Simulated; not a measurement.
Reactions of `C=NC(=O)OBCl`.

Computed with an electronic-structure code on PBE0-D4/def2-TZVP structures; ΔE is electronic, products minus reactants. CCSD(T)/CBS is the MP2 limit (def2-TZVPP, def2-QZVPP) plus CCSD(T) − MP2 in def2-TZVPP, frozen cores. This one scheme is used for every species, atoms too. DFT in def2-TZVPP. B3LYP here is the variant with VWN-RPA as its local correlation; programs differ in this. No spin–orbit coupling; open shells (•) take unrestricted orbitals. Spin–orbit coupling would lower the free atoms: a little for B, C, Cl, O. One conformer a species, not always the lowest. Close contacts that the SMILES don't draw, and that count in the energies: O···B 1.66 Å in `BC(=O)N=C`.

```
                                           reaction  CCSD(T)/CBS(def2) (kJ/mol)
        `C=NC(=O)OBCl` + BH₃ → `BC(=O)N=C` + `OBCl`                         -37
        `C=NC(=O)OBCl` + CH₄ → `CC(=O)OBCl` + `C=N`                          -4
            `C=NC(=O)OBCl` + H₂ → `C=NC=O` + `OBCl`                           ?
`C=NC(=O)OBCl` → B• + 2 C• + Cl• + 3 H• + N• + 2 O•                        4303
```

(1) Fill in the missing values. (Best estimate.)

Largest T1 diagnostic: 0.018, for `BC(=O)N=C`.

Answers

(1) The program gave: `C=NC(=O)OBCl` + H₂ → `C=NC=O` + `OBCl`: -52.5 kJ/mol.

Wall-clock times of runs on species here (2 to 10 atoms): PBE0-D4/def2-TZVPP single point (9 runs), 0.05 to 3 s each; PBE0-D4/def2-TZVP vibrational analysis (9 runs), 0.15 s to 2.3 min each. They ran on 2 to 4 threads of various AMD EPYC, Arm Neoverse and Intel Xeon processors (where recorded). Some hosts were shared, and the program was a development build.
